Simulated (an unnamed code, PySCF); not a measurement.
Al2(mu-OH)2(Me)4 (C4H14Al2O2), SMILES [CH3][Al]([CH3])[OH].[CH3][Al]([CH3])[OH] (of the two monomers; the molecule is their bridged dimer), neutral, multiplicity 1.

The structure is a stationary point at PBE0-D3(BJ)/def2-SVP. The isomer is the one that the SMILES or the coordinates give; other isomers of the formula were not compared. One conformer was computed; it need not be the lowest.

Vertical ionisation energy (IE) and electron affinity (EA) in eV. Rows of orbital energies are one-electron estimates. Where ΔSCF, EOM or ADC give a negative EA the extra electron is unbound and the value depends on the basis.

```csv
level,IE,EA
"−ε(HOMO), −ε(LUMO), HF/def2-SVP (PySCF)",10.33,-3.38
"ΔSCF, CAM-B3LYP/def2-SVPD (unnamed code), final states of multiplicity 2 and 2",___,___
```

Problem. What belongs in the gaps? (An estimate is asked for; the answer gives what the named calculation found.)

Solution. 
- ΔSCF, CAM-B3LYP/def2-SVPD (unnamed code), final states of multiplicity 2 and 2, IE: 9.23
- ΔSCF, CAM-B3LYP/def2-SVPD (unnamed code), final states of multiplicity 2 and 2, EA: -0.62

Problem. What vertical singlet–triplet gap does ΔSCF give with CAM-B3LYP/def2-SVPD (unnamed code)? (The exact figures need the calculation; the answer reports its results.)

Solution. 6.35 eV (triplet above singlet where positive).
